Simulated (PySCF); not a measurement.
# A series of derivatives of C[SiH](P)[SiH2]O[SiH3]

Parent skeleton `[CH3:1][SiH:2]([PH2:3])[SiH2:4][O:5][SiH3:6]`; one hydrogen on atom 4 is replaced by X. Hydrogens on one atom are averaged.

- σ from GIAO-PBE0/pcSseg-1
- coordinates at the GFN2-xTB level
- code: PySCF 2.14
- gas phase, no relativistic terms, one computed conformer, fast rotation and ring inversion assumed for equivalent nuclei

δ = σ(ref) − σ, references computed at the same level: $^{13}$C (σref 186.93) and $^{29}$Si (σref 349.16) and $^{1}$H (σref 31.72) vs TMS; $^{31}$P (σref 318.38) against H3PO4; $^{17}$O (σref 336.08) against H2O.

Question: Order these by the shift of H(Si2), most shielded first.
A. X = OCH3
B. X = ethynyl
C. X = C2H5
D. X = PH2
E. X = vinyl

Answer: C (4.24 ppm), A (4.37 ppm), B (4.66 ppm), E (4.83 ppm), D (4.95 ppm).

Question: Order these by the shift of H(P3), most shielded first.
A. X = C2H5
B. X = CHO
C. X = PH2

Answer: C (0.96 ppm), A (1.12 ppm), B (1.38 ppm).

Experimental scales use liquid or dissolved standards, which lie at an offset from isolated H3PO4 and H2O (liquid H2O: subtract about 36 ppm).

Cost: 9 timed runs behind this (PBE0/pcSseg-1 NMR shielding; inputs of 18 to 23 atoms) needed 44 s to 4.2 min of wall time each (median 2.1 min), on one thread of various Arm Neoverse and Intel Xeon processors. The hosts were shared with other jobs.
